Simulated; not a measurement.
Dispersion coefficients C6 (hartree bohr^6) between ground-configuration atoms and ions, from the Casimir-Polder integral (3/pi) of alpha_A(iw) alpha_B(iw). Method: scalar-relativistic Kohn-Sham, LB94 model potential, spin-polarised, spherical densities, finite nucleus; open shells are filled with parallel spins first (spin-orbit coupling, left out, can overturn this in heavy ions); Fermi nuclear charge, rms radius of each element as measured or else 0.836 A^(1/3) + 0.57 fm; computed with a radial shooting solver on a logarithmic mesh with Libxc functionals. Response by self-consistent Sternheimer equations with the Hartree and adiabatic LDA kernel, the relativistic mass of each level held fixed and spin-orbit coupling left out. For heavy and open-shell atoms this level of theory can miss by tens of per cent.

C6       Fr     F+     P+   Ta3+    Tb    Zr
Fr     2651
F+    58.78  3.289
P+    368.6  13.64  73.51
Ta3+  205.3  10.46  45.57  33.65
Tb     2033  48.64  304.3  169.7  1602
Zr     1702  43.59  268.6  151.2  1357  1158

Static polarisabilities (bohr^3): Fr ([Rn] 7s1) 190.0, F+ ([He] 2s2 2p4) 1.792, P+ ([Ne] 3s2 3p2) 14.34, Ta3+ ([Xe] 4f14 5d2) 6.787, Tb ([Xe] 4f9 6s2) 119.4, Zr ([Kr] 4d2 5s2) 92.44. The combination rule 2 Ca Cb / ((alpha_b/alpha_a) Ca + (alpha_a/alpha_b) Cb) gives 39.64 for F+-Zr, against 43.59 from the integral.

Cost: 6 timed runs behind this took 0.23 to 4.8 s of wall time each (median 1.4 s), on one thread (processor not recorded).
